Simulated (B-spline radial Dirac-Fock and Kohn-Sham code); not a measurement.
**Bk⁶⁺: non-radiative channels of the 4p3/2 vacancy**

System: the Bk⁶⁺ ion, 1s2 2s2 2p6 3s2 3p6 3d10 4s2 4p6 4d10 4f14 5s2 5p6 5d10 5f5 6s2 6p6.

Level of theory: one-electron (LDA, Dirac) transition rates at Dirac-Fock energies; a radial B-spline solver. Kinetic energies are configuration averages from the vacuum level; the two-hole energies are estimated from single-hole states.

```tsv
transition	kinetic energy (eV)	width (meV)	share (%)
N3-N4O4	42.09	206	2.7
N3-N4O5	54.05	306	4.0
N3-N5O4	98.09	1310	17.0
N3-N5O5	111.1	1570	20.5
N3-N5P1	191.5	273	3.6
N3-N5P2	220.3	263	3.4
N3-N7O1	224.8	243	3.2
N3-N5P3	238.4	257	3.3
N3-N6O3	369.2	545	7.1
N3-N7O3	384.2	662	8.6
```

Coster-Kronig rates are the weakest part of this model and often come out 1.5 to 2.5 times too large. The listed channels hold 74 % of the non-radiative rate. Summed by principal shells, of 7.66 eV in all: NNO 74.7 %, NNP 15.8 %, NOO 7.2 %, NOP 1.4 %, NNN 0.8 %.

Values without a named source are computed, but for edge energies of neutral atoms, which are taken from tables.
